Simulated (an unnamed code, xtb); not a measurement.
# Two isomers of C5H5BrO2

Structure a: `OCc1coc(Br)c1`, a singlet. Structure b: `O=C(O)[C@@H]1C=C(Br)C1`, a singlet. Both are isolated molecules in the gas phase, relaxed with r2SCAN-D4/def2-SVP, each in the lowest conformer that the search found.

a (Å):

| atom | x (Å) | y (Å) | z (Å) |
| --- | --- | --- | --- |
| C | -0.4435 | -0.2381 | 0.7336 |
| C | 0.4280 | -1.1394 | -0.0895 |
| C | 1.1176 | -0.7720 | -1.2147 |
| C | 1.5742 | -2.8759 | -0.8928 |
| C | 0.7273 | -2.5280 | 0.1250 |
| Br | 2.3938 | -4.4888 | -1.3146 |
| O | -0.8177 | 0.9291 | 0.0389 |
| O | 1.8183 | -1.8335 | -1.7123 |
| H | -1.3132 | 0.6458 | -0.7421 |
| H | -1.3201 | -0.8091 | 1.1062 |
| H | 0.1052 | 0.1016 | 1.6292 |
| H | 1.2143 | 0.1632 | -1.7594 |
| H | 0.3652 | -3.1804 | 0.9172 |

b (Å):

```
atom    x (Å)    y (Å)    z (Å)
   C   0.1430  -0.0435   0.6382
   C   0.5485  -0.7806  -0.6167
   C  -0.3750  -1.9449  -0.9783
   C   0.6222  -2.8323  -0.8198
   C   1.6848  -1.8331  -0.4406
  Br   0.7288  -4.6892  -1.0229
   O   0.5961  -0.2126   1.7438
   O  -0.8492   0.8315   0.3756
   H  -1.0871   1.2391   1.2272
   H   0.7020  -0.0589  -1.4388
   H  -1.4308  -1.9956  -1.2504
   H   2.5186  -1.7358  -1.1545
   H   2.0680  -1.9081   0.5881
```

Quicker runs give these differences E(b) − E(a): GFN2-xTB +0.482 eV; HF/STO-3G +0.863 eV (at GFN2-xTB geometries); r2SCAN-D4/def2-SVP//GFN2-xTB −0.258 eV.

Q: Estimate which is lower in electronic energy at CCSD(T)/def2-SVP + ΔMP2/def2-TZVPP, and by roughly how much.

A: The CCSD(T)/def2-SVP + ΔMP2/def2-TZVPP calculation puts structure b lower, by 0.191 eV.

The same difference at several levels:

```
                             level            geometry  E(b) − E(a) (eV)  departure from the last row (eV)  job, with rough time for the two
                          GFN2-xTB            GFN2-xTB              +0.482                            +0.673                      optimisation
                         HF/STO-3G            GFN2-xTB              +0.863                            +1.054              single point, 0.54 s
      r2SCAN-D4/def2-SVP//GFN2-xTB            GFN2-xTB              −0.258                            −0.067               single point, 4.5 s
                r2SCAN-D4/def2-SVP  r2SCAN-D4/def2-SVP              −0.204                            −0.013                optimisation, 89 s
                       HF/def2-SVP  r2SCAN-D4/def2-SVP              −0.373                            −0.183           part of the CCSD(T) run
                      MP2/def2-SVP  r2SCAN-D4/def2-SVP              −0.276                            −0.085           part of the CCSD(T) run
                  CCSD(T)/def2-SVP  r2SCAN-D4/def2-SVP              −0.325                            −0.134                      single point
CCSD(T)/def2-SVP + ΔMP2/def2-TZVPP  r2SCAN-D4/def2-SVP              −0.191                                               single point, 2.4 min
```

As drawn, b has 1 C=O, 3 C–C, 1 C=C in place of 3 C∷C, 2 C∷O (∷ is an aromatic bond). Structure a has a 5-membered ring (with an aromatic ring), b a 4-membered ring.

GFN2-xTB, HF/STO-3G put the two in the other order. The largest departure from CCSD(T)/def2-SVP + ΔMP2/def2-TZVPP is that of HF/STO-3G, 1.054 eV. The last row adds to CCSD(T) the change of the MP2 difference between the two basis sets, here +0.134 eV, a large step that makes the value less sure.

With thermal terms from frequencies at re-optimised GFN2-xTB minima (ideal gas, soft modes damped towards free rotors, one conformer each, 298.15 K, 1 atm): the zero-point term adds −0.015 eV; ΔH is −0.204 and ΔG −0.215 eV.

The correlated steps freeze 16 core orbitals; the filled d shell of Br is correlated, in a basis made for valence electrons. Mirror images aren't counted in ΔG. Run with the unnamed code, xtb 6.7.1; the last row on 4 threads of Arm Neoverse V1 on a shared host.

Wall time of the runs with 13 atoms in the input: unnamed code (10 runs), 0.26 to 60 s each. They ran on 4 threads of Arm Neoverse V1. The machines were shared with other jobs. The unnamed code was a development build.
